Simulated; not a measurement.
Q: Coherent X-ray form factor from a spherical all-electron density. Calculated with a radial shooting solver on a logarithmic mesh with Libxc functionals: scalar-relativistic Kohn-Sham, PBE, spin-polarised, spherical densities, point nucleus.

| sin(theta)/lambda (1/angstrom) | f0 (electrons) |
|---|---|
| 0.05 | 87.056 |
| 0.1 | 84.431 |
| 0.15 | 80.649 |
| 0.2 | 76.323 |
| 0.25 | 71.955 |
| 0.3 | 67.842 |
| 0.4 | 60.710 |
| 0.5 | 54.795 |
| 0.6 | 49.687 |
| 0.8 | 41.278 |
| 1 | 34.875 |
| 1.25 | 28.712 |
| 1.5 | 23.832 |
| 2 | 17.321 |

The species is in the configuration that NIST lists as its ground one. Which atom or ion scatters so?

A: The protactinium ion Pa3+, [Rn] 5f2. Extrapolating in s^2 from the first two rows gives f0(0) = 87.9, near the electron count 88; among species with that count, the fall with angle is slower the higher Z, and the table is that of Z = 91; from so few rows the species is fixed only to a neighbour or two.

Time and hardware: the run behind this took 0.35 s of wall time on one thread (processor not recorded).
